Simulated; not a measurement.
The gradient vanishes at this geometry of B2H8Si2.

```xyz
12

Si     1.0639     0.9927     0.2577
B     -0.3469     0.1615    -0.9027
Si    -2.1473    -0.3864    -0.2111
B      2.1696    -0.6452     0.6238
H      0.4922     1.5783     1.5145
H      1.8505     2.0345    -0.4823
H     -0.0908    -0.0047    -2.0667
H     -2.7085    -1.6128    -0.8656
H     -2.2095    -0.5632     1.2742
H     -3.0495     0.7655    -0.5674
H      1.9005    -1.3820     1.5332
H      3.0759    -0.9381    -0.1077
```
Charge 0, spin multiplicity 1.

Q: Is this stationary point a minimum or a saddle point for PBE/def2-TZVP, restricted? Give the evidence from the Hessian.

A: Minimum. Harmonic wavenumbers (cm⁻¹): 42, 62, 117, 136, 176, 360, 435, 455, 494, 512, 614, 655, 686, 715, 721, 828, 872, 881, 906, 919, 930, 1114, 2113, 2130, 2142, 2145, 2160, 2533, 2562, 2628. Another start of this set ends 34.5 kcal/mol lower at this level (bonds 1 B–B, 5 B–H, 3 B–Si, 4 H–Si, 1 Si–Si; C1).
